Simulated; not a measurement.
The actinium ion Ac40+, 49 electrons, occupied as [Kr] 4d10 4f3 (the NIST ground configuration). Calculated with a radial shooting solver on a logarithmic mesh with Libxc functionals: scalar-relativistic Kohn-Sham, PBEsol, spin-polarised, spherical densities, finite nucleus; open shells are filled with parallel spins first (spin-orbit coupling, left out, can overturn this in heavy ions); Fermi nuclear charge, rms radius 5.6697 fm.

Normalised radial functions P(r) = r R(r), r in bohr:

r,4s up,4s down,4p up
0.002114,0.4383,0.4376,0.0342
0.002384,0.4653,0.4646,0.0414
0.002688,0.4917,0.4910,0.0501
0.00303,0.5170,0.5162,0.0606
0.003417,0.5402,0.5394,0.0731
0.003883,0.5617,0.5608,0.0892
0.004378,0.5774,0.5766,0.1072
0.004936,0.5876,0.5867,0.1287
0.005566,0.5906,0.5897,0.1541
0.006275,0.5847,0.5838,0.1839
0.007075,0.5679,0.5670,0.2186
0.007978,0.5382,0.5374,0.2589
0.008995,0.4937,0.4929,0.3050
0.01014,0.4324,0.4318,0.3572
0.01143,0.3528,0.3523,0.4156
0.01289,0.2540,0.2536,0.4796
0.01454,0.1360,0.1357,0.5482
0.01639,-0.0001,-0.0001,0.6198
0.01848,-0.1510,-0.1508,0.6915
0.02083,-0.3117,-0.3113,0.7596
0.02349,-0.4743,-0.4737,0.8187
0.02649,-0.6285,-0.6276,0.8623
0.02986,-0.7608,-0.7597,0.8825
0.03367,-0.8560,-0.8547,0.8704
0.03796,-0.8974,-0.8960,0.8166
0.0428,-0.8693,-0.8679,0.7129
0.04826,-0.7590,-0.7577,0.5532
0.05441,-0.5606,-0.5596,0.3360
0.06135,-0.2784,-0.2777,0.0663
0.06917,0.0703,0.0705,-0.2418
0.07799,0.4527,0.4524,-0.5641
0.08794,0.8214,0.8205,-0.8661
0.09915,1.1182,1.1166,-1.1052
0.1118,1.2822,1.2802,-1.2355
0.126,1.2619,1.2595,-1.2163
0.1421,1.0283,1.0259,-1.0210
0.1602,0.5876,0.5854,-0.6481
0.1821,-0.0564,-0.0579,-0.0885
0.2053,-0.7313,-0.7318,0.5212
0.2315,-1.3626,-1.3620,1.1238
0.261,-1.8426,-1.8414,1.6246
0.2943,-2.0939,-2.0928,1.9440
0.3318,-2.0909,-2.0905,2.0386
0.3741,-1.8658,-1.8663,1.9137
0.4218,-1.4956,-1.4969,1.6197
0.4756,-1.0758,-1.0776,1.2364
0.5363,-0.6908,-0.6927,0.8476
0.6046,-0.3928,-0.3944,0.5181
0.6817,-0.1957,-0.1968,0.2796
0.7686,-0.0843,-0.0849,0.1316
0.8667,-0.0308,-0.0311,0.0531
0.9771,-0.0094,-0.0095,0.0181
1.102,-0.0023,-0.0024,0.0051

4s up: eigenvalue -2707.4 eV, 3 radial nodes at r = 0.0164, 0.0676, 0.180 bohr, <r> = 0.322 bohr, 90 % of the charge inside 0.457 bohr. 4s down: eigenvalue -2700.6 eV, 3 radial nodes at r = 0.0164, 0.0676, 0.180 bohr, <r> = 0.322 bohr, 90 % of the charge inside 0.457 bohr. 4p up: eigenvalue -2396.8 eV, 2 radial nodes at r = 0.0630, 0.185 bohr, <r> = 0.339 bohr, 90 % of the charge inside 0.485 bohr.

The calculation behind this needed 0.16 s on one thread (processor not recorded).
